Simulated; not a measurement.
Valence configurations of neutral thorium (all share [Rn]). Method: non-relativistic Kohn-Sham, PBE, spin-polarised, spherical densities, point nucleus; open shells are filled with parallel spins first (spin-orbit coupling, left out, can overturn this in heavy ions); relativity is left out, which matters for an element this heavy; computed with a radial shooting solver on a logarithmic mesh with Libxc functionals. Energies are relative to 6d2 7s2; eigenvalues in eV for spin up.

5f2 7s2: E (eV) -6.751; moment (Bohr magnetons) 2; e(5f) -4.251; e(7s) -3.149
5f1 6d2 7s1: E (eV) -5.358; moment (Bohr magnetons) 4; e(5f) -5.480; e(6d) -3.008; e(7s) -3.042
5f1 6d2 7p1: E (eV) -3.495; moment (Bohr magnetons) 4; e(5f) -6.396; e(6d) -3.741; e(7p) -1.652
5f0.5 6d2 7s1.5: E (eV) -3.147; moment (Bohr magnetons) 3; e(5f) -7.962; e(6d) -3.986; e(7s) -3.415
5f0.5 6d1.5 7s2: E (eV) -2.494; moment (Bohr magnetons) 2; e(5f) -8.947; e(6d) -4.511; e(7s) -3.629
6d4: E (eV) -2.213; moment (Bohr magnetons) 4; e(6d) -2.661
6d3 7s1: E (eV) -1.812; moment (Bohr magnetons) 4; e(6d) -3.853; e(7s) -3.227
6d2 7s2: E (eV) 0.000; moment (Bohr magnetons) 2; e(6d) -5.020; e(7s) -3.749
6d2 7s1 7p1: E (eV) 1.321; moment (Bohr magnetons) 4; e(6d) -5.777; e(7p) -2.155; e(7s) -4.457
6d1 7s2 7p1: E (eV) 3.928; moment (Bohr magnetons) 2; e(6d) -6.875; e(7p) -2.487; e(7s) -4.932

NIST lists [Rn] 6d2 7s2 as the ground configuration; this level of theory puts 5f2 7s2 lower, by 6.751 eV. The energies are those of spherical high-spin densities, not of single terms. Relativity is left out, which favours d and f over s occupation in heavy atoms.

Timing: 10 timed runs behind this took 0.33 to 0.37 s of wall time each (median 0.36 s), on one thread (processor not recorded).
